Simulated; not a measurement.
The numbers below are computed, except where a source is named.
Species: Ac5+. Configuration: [Hg] 6p4. Code: a radial shooting solver on a logarithmic mesh with Libxc functionals. Model: Dirac Kohn-Sham, BLYP, spin-unpolarised, spherical densities, point nucleus; open shells fill j = l - 1/2 first.

Normalised radial functions P(r) = r R(r) (large component), r in bohr:

r,5p1/2,5d3/2
0.002109,0.0431,0.0003
0.002836,0.0586,0.0006
0.003813,0.0803,0.0011
0.005086,0.1096,0.0022
0.006837,0.1506,0.0045
0.009193,0.2043,0.0091
0.01236,0.2696,0.0183
0.01648,0.3365,0.0354
0.02216,0.3884,0.0680
0.0298,0.3855,0.1242
0.04006,0.2775,0.2118
0.05343,0.0400,0.3228
0.07184,-0.2950,0.4288
0.09658,-0.5391,0.4454
0.1299,-0.4244,0.2674
0.1732,0.1117,-0.1165
0.2329,0.7061,-0.5407
0.3131,0.6577,-0.6228
0.4176,-0.1817,-0.1589
0.5614,-1.1410,0.6273
0.7548,-1.3604,1.1550
1.015,-0.8671,1.0897
1.353,-0.3294,0.6622
1.82,-0.0673,0.2543
2.447,-0.0066,0.0574
3.289,-0.0002,0.0066
4.387,0.0000,0.0003
5.898,0.0000,0.0000

5p1/2: eigenvalue -254.48 eV, 3 radial nodes at r = 0.0555, 0.165, 0.397 bohr, <r> = 0.747 bohr, 90 % of the charge inside 1.07 bohr. 5d3/2: eigenvalue -131.10 eV, 2 radial nodes at r = 0.160, 0.445 bohr, <r> = 0.940 bohr, 90 % of the charge inside 1.37 bohr.

Time and hardware: the calculation behind this took 0.24 s on one thread (processor not recorded).
